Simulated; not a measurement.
Breaking the C5–H7 bond in CH7BO (SMILES B.CO) (multiplicity 1 held, fragments rigid). Energies count from the point at 1.090 Å.
Geometry at that point (charge 0, multiplicity 1):
```xyz
10

B     -1.28612    -0.28226    -0.59952
H     -1.70876    -0.75201     0.43020
H     -1.57222     0.87009    -0.78464
H     -1.36847    -1.00158    -1.55995
C      0.79499     0.50931     0.81305
O      0.36802    -0.21635    -0.36034
H      0.34598     0.07549     1.70621
H      0.43840     1.52556     0.67830
H      1.88230     0.49120     0.86493
H      0.69924    -1.12255    -0.33303
```

U- levels take the lowest unrestricted solution at each point, which mixes spins at long bonds. Active spaces are followed from a long bond inwards. Curves can end on different states.

Cores are frozen in the correlated methods.

Programs: an electronic-structure code.

### Question
Estimate the energy at R = 3.487 Å that U-MP2/cc-pVDZ returns for this input.

### Answer
456 kJ/mol

Doubts at one or more of the structures used: a spin-contaminated determinant (U-MP2/cc-pVDZ).
